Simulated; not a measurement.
**A barrier at the coupled-cluster level**

Start structure (C2H8BNO, singlet), relaxed at PBE0-D4/def2-TZVP:

```
13
angstrom
B 0.6083 0.2218 -0.0066
N 1.9568 0.6175 0.0079
O 0.3644 -1.0774 0.3730
C -0.9375 -1.6008 0.4031
H -1.5796 -1.0570 1.1046
C -0.5418 1.2127 -0.4336
H 2.2605 1.5378 -0.2478
H 2.6951 -0.0086 0.2786
H -1.4097 -1.5776 -0.5851
H -0.8747 -2.6400 0.7297
H -0.1687 2.2028 -0.7027
H -1.1003 0.8260 -1.2923
H -1.2726 1.3430 0.3712
```

The step: C₂H₈BNO ([CH3][O][B]([CH3])[NH2]) → C₂H₅BO ([CH3][B]1[CH2][O]1) + NH₃ (still joined by a long B–N bond); bonds formed: B1–C4, N2–H5; bonds broken: C4–H5; bonds weakened to dative contacts: B1–N2. Computed with an electronic-structure code (basis: def2-TZVPP and def2-QZVPP); correlated methods freeze the cores. Extrapolation: Hartree–Fock as exp(−7.88 √X), correlation as X^−2.97. Energies below are by CCSD(T) at an estimated basis limit (MP2 extrapolated from triple and quadruple zeta, plus CCSD(T) − MP2 in triple zeta).

What are the electronic barrier and the energy of the step, from the start structure to the end structure? (To be estimated.)

Computed: Barrier 3.435 eV; step energy 2.043 eV (uphill); reverse barrier, their difference, 1.392 eV. Barrier and step energy count from the start structure, the reverse barrier from the end structure.

The saddle point: One imaginary mode of 1577i cm⁻¹.
```
 pair  start (Å)  saddle (Å)  end (Å)
B1–C4       2.42        1.67     1.54
N2–H5       4.06        1.29     1.02
B1–N2       1.41        1.58     1.65
C4–H5       1.10        1.52     3.14
```

Zero-point energy (harmonic, PBE0-D4): ZPE is 3.022 eV at the start and 2.876 eV at the saddle, so the barrier goes from 3.435 to 3.289 eV.

The T1 diagnostic stays at or below 0.012.

Labels in which every atom is bracketed show which atoms are joined, not bond orders.

For scale, one of the runs: CCSD(T)/def2-TZVPP, 267 basis functions, launched by `dft run in.yaml --threads 8 --pin off --events-out ev --progress --plain --max-ram 19148MiB`. The run took 58 s on 8 CPU threads of an Intel Xeon Platinum 8488C (shared host), with 7.2 GiB of host memory at its peak.
